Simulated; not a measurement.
Reaction (cleavage of the Si–Si bond): `NC(=S)[SiH2][SiH3]` + `COB(O)F` → `COB(F)O[SiH3]` + `NC([SiH3])=S`

Isolated molecules relaxed with PBE0-D4/def2-TZVP; ΔE leaves out vibrations. CBS: MP2 limit from def2 TZ/QZ plus the TZ coupled-cluster correction, frozen cores. DFT in def2-TZVPP. B3LYP here is the variant with VWN-RPA as its local correlation; programs differ in this. HSE06 is defined as in plane-wave codes. Each species was taken in one conformer, which may not be the lowest.

`NC(=S)[SiH2][SiH3]`:

Cartesian coordinates in Å:
```
N 2.205 -0.519 -0.792
C 1.136 0.261 -0.633
S 0.650 1.393 -1.725
Si 0.062 0.116 0.921
Si -2.166 0.071 0.227
H 2.768 -0.430 -1.625
H 2.468 -1.201 -0.100
H 0.444 -1.115 1.685
H 0.370 1.288 1.781
H -3.016 -0.445 1.337
H -2.290 -0.848 -0.934
H -2.632 1.430 -0.143
```

`COB(O)F`:

Z-matrix (Å, degrees):
```
C
O 1 1.414
H 1 1.092 2 108.7
H 1 1.092 2 108.8 3 -118.3
H 1 1.091 2 111.8 3 120.8
B 2 1.344 1 122.2 3 -121.5
F 6 1.336 2 117.4 1 -180.0
O 6 1.361 2 122.7 1 0.0
H 8 0.959 6 112.6 2 180.0
```

`COB(F)O[SiH3]`:

Z-matrix (Å, degrees):
```
C
O 1 1.414
H 1 1.091 2 108.8
H 1 1.091 2 108.8 3 -118.4
H 1 1.091 2 111.7 3 120.8
B 2 1.352 1 123.0 3 -120.2
O 6 1.351 2 120.4 1 180.0
F 6 1.334 2 121.1 1 -0.1
Si 7 1.654 6 130.3 2 -0.0
H 9 1.481 7 106.4 6 -180.0
H 9 1.484 7 110.4 6 -60.7
H 9 1.484 7 110.4 6 60.8
```

`NC([SiH3])=S`:

```xyz
9

N    -0.127   -1.008   -1.169
C     0.559   -0.130   -0.434
Si   -0.282    0.728    1.028
S     2.127    0.277   -0.709
H     0.325   -1.464   -1.949
H    -1.087   -1.231   -0.968
H    -0.275    2.188    0.785
H     0.457    0.385    2.264
H    -1.695    0.257    1.154
```

```
          level  ΔE (kcal/mol)  difference from CCSD(T)/CBS
    LDA (SPW92)          -13.6                          5.9
         B97M-V          -18.3                          1.2
     r2SCAN0-D4          -18.5                          1.0
       HSE06-D4          -15.0                          4.5
   CAM-B3LYP-D4          -21.2                         -1.7
        ωB97X-V          -19.1                          0.4
        ωB97M-V          -20.0                         -0.5
       PBE-QIDH          -18.3                          1.2
          B3LYP          -20.6                         -1.1
          BHLYP          -23.0                         -3.5
        LC-ωPBE          -17.6                          1.9
   MP2/def2-SVP          -18.3                          1.2
 MP2/def2-TZVPP          -20.9                         -1.4
CCSD/def2-TZVPP          -20.6                         -1.1
  HF/def2-QZVPP          -27.1                         -7.6
 MP2/def2-QZVPP          -21.0                         -1.5
    CCSD(T)/CBS          -19.5                            0
```

Largest T1 diagnostic among the species: 0.018.

From BLYP to BHLYP (50 % exact exchange), in def2-TZVPP and without D4, ΔE moves by −3.3 kcal/mol. At CCSD(T), def2-SVP lies +2.3 kcal/mol from the extrapolated value and def2-TZVPP −0.1 kcal/mol. Leaving LDA and LC-ωPBE aside and taking each functional with its dispersion term where it has one, the values, not all of them listed here, spread over 8.3 kcal/mol, from BHLYP-D4 to PBE-D4.

CCSD(T)/CBS has its own doubt, a few kJ/mol and more with outer-core shells, so smaller differences from it don't rank the levels.

Wall times of runs on species here (9 to 12 atoms): PBE-D4/def2-TZVPP single point (4 runs), 3 to 4.3 s each; PBE0-D4/def2-TZVPP single point (4 runs), 3.6 to 6 s each; B3LYP-D4/def2-TZVPP single point (4 runs), 5.5 to 8.5 s each; B97M-V/def2-TZVPP single point (4 runs), 12 to 16 s each; MP2/def2-QZVPP single point (4 runs), 25 to 39 s each; CCSD(T)/def2-TZVPP single point (4 runs), 93 s to 5.4 min each. They ran on 2 to 4 threads of Arm Neoverse V1 (where recorded). Some hosts were shared, and the program was a development build.
